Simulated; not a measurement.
A geometry optimisation was started from the structure below. [Si(Me)2]+ (intended: bonds 6 C–H, 2 C–Si), positions of Si1 and C2 exchanged.

```xyz
9

Si     0.5968     1.3485     0.0193
C     -0.0040     0.0024     1.2638
H      0.0983     2.2965     0.2186
H      0.4246     1.0984    -1.0289
H      1.6641     1.5272     0.1445
C     -0.6067    -1.3539     0.0356
H      0.2426    -1.8372    -0.4495
H     -1.2455    -0.9486    -0.7502
H     -1.1702    -2.1334     0.5468
```
Charge +1, spin multiplicity 2.

The numbers are results of PBE0/def2-TZVP, unrestricted, not measurements.

After 30 energy evaluations the energy has fallen by 261.0 kcal/mol and it rearranges. Against the start: Newly counted as bonds: C2–C6 (1.93 → 1.39 Å). The end point (Cs): minimum.

Final geometry:
Bonds (Å): Si1–C2 1.850, Si1–H3 1.499, Si1–H4 1.475, Si1–H5 1.475, C2–C6 1.386, C6–H7 1.129, C6–H8 1.098, C6–H9 1.099; angles (°): C2–Si1–H3 87.9, C2–Si1–H4 109.5, C2–Si1–H5 109.5, H3–Si1–H4 114.2, H3–Si1–H5 114.1, H4–Si1–H5 117.6, Si1–C2–C6 176.5, C2–C6–H7 95.9, C2–C6–H8 116.3, C2–C6–H9 116.3, H7–C6–H8 105.7, H7–C6–H9 105.6, H8–C6–H9 114.0.

Another start of this set ends 62.2 kcal/mol lower at this level (the intended structure, bonds 6 C–H, 2 C–Si; C2). At the end point <S²> = 0.76. Bonds are judged by distance (1.2 times the sum of covalent radii, 1.32 for bridging hydrogen, 1.5 where pieces are held stiffly; atoms across a flat four-ring of two O, N, S or halogen bridges, and doubly bridged s-block atoms, are not joined).
